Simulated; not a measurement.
Ideal-gas functions of H₄NO₂STa (`[NH2][Ta]([OH])([OH])=[S]`) at 600 K and 1 bar, from a frequency run at PBE0-D4/def2-TZVP.

Molar mass 263.05 g/mol, point group Cs (symmetry number 1), electronic degeneracy 1, moments of inertia 174.463, 254.408, 258.615 u Å². Harmonic wavenumbers (cm⁻¹, unscaled): 153, 158, 189, 195, 208, 283, 296, 304, 445, 494, 509, 533, 603, 683, 710, 717, 1539, 3576, 3678, 3933, 3936.

Use S(trans) = R[1.5 ln M + 2.5 ln T − 1.1517]; rotational temperatures θ = 24.2544 K / I; S(rot) = R[ln(√π/σ · √(T³/θAθBθC)) + 1.5]; for each mode x = 1.438777 ν̃/T, S = R[x/(eˣ − 1) − ln(1 − e⁻ˣ)] and H = RT x/(eˣ − 1); 1 cm⁻¹ = 0.0119627 kJ/mol; R = 8.31446 J/(mol·K).

Problem. By hand: the entropy, in J/(mol·K).

Solution. Translation 192.9. Rotation: θ = 0.139, 0.0953, 0.0938 K, giving 124.8. Vibration, mode by mode: 16.70, 16.43, 14.97, 14.71, 14.18, 11.70, 11.34, 11.12, 8.16, 7.38, 7.15, 6.82, 5.94, 5.08, 4.83, 4.76, 1.00, 0.02, 0.01, 0.01, 0.01, in all 162.3. Electronic 0.0. Sum 480.0 J/(mol·K).

Problem. By hand: H − E and G − E in kJ/mol, counted from the electronic energy.

Solution. Zero-point energy ½ × 23142 × 0.0119627 = 138.4; thermal vibration 49.1; translation, rotation and pV give 4 RT = 20.0. H − E = 207.5 kJ/mol, and G − E = 207.5 − 600 × 480.0/1000 = -80.5 kJ/mol.

Vibration gives 34 % of the entropy. The sum counts one conformer and one mirror image; others add a mixing term.

Wall-clock times of runs on this molecule (9 atoms): PBE0-D4/def2-TZVP relaxation, 14 s; PBE0-D4/def2-TZVP vibrational analysis, 80 s. They ran on one NVIDIA H100 GPU, with 2 threads of AMD EPYC 7R13. The hosts and some GPUs were shared, and the program was a development build.
